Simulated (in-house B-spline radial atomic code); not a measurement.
RPA and G0W0 for Rn, [Xe] 4f14 5d10 6s2 6p6, as one setting changes: the share of exact exchange in the PBE hybrid start. A dash marks a level of low quasi-particle weight. Computed with a B-spline radial code for spherical atoms: all electrons, scalar-relativistic (spin-free one-electron X2C), finite nucleus, each spin shell either full or empty, empty states to l = 9 with an (l + 1/2)⁻⁴ tail; G0W0 by contour deformation at full frequency.

Without the two-electron picture change, the correlation of inner shells comes somewhat too large for so heavy an element.

Spin-orbit coupling, left out, splits p levels strongly here.

| share of exact exchange in the PBE hybrid start | mean-field level (eV) | G0W0 level (eV) | RPA correlation (Eh) |
| --- | --- | --- | --- |
| 0 | -7.742 | 6p -11.730 | -7.6894 |
| 0.1 | -8.221 | 6p -11.824 | -7.6348 |
| 0.2 | -8.704 | 6p -11.893 | -7.5818 |
| 0.3 | -9.190 | 6p -11.945 | -7.5303 |
| 0.4 | ? | ? | ? |
| 0.5 | -10.170 | 6p -12.013 | -7.4314 |
| 0.6 | -10.664 | 6p -12.035 | -7.3838 |
| 0.7 | -11.161 | 6p -12.050 | -7.3373 |
| 0.8 | -11.660 | 6p -12.061 | -7.292 |
| 0.9 | ? | ? | ? |
| 1 | -12.665 | 6p -12.073 | -7.2043 |

Question: What belongs in the row for 0.9?

Answer: mean-field level (eV): -12.161; G0W0 level (eV): 6p -12.069; RPA correlation (Eh): -7.2477.

Question: What belongs in the row for 0.4?

Answer: mean-field level (eV): -9.678; G0W0 level (eV): 6p -11.984; RPA correlation (Eh): -7.4802.

Question: At what share of exact exchange does G0W0 leave the highest level unchanged?

Answer: Near 0.88, where the shift changes sign (-0.401 eV at 0.8, +0.093 eV at 0.9).

Cost: 7 timed runs behind this took 12 s of wall time each, on one thread (processor not recorded).
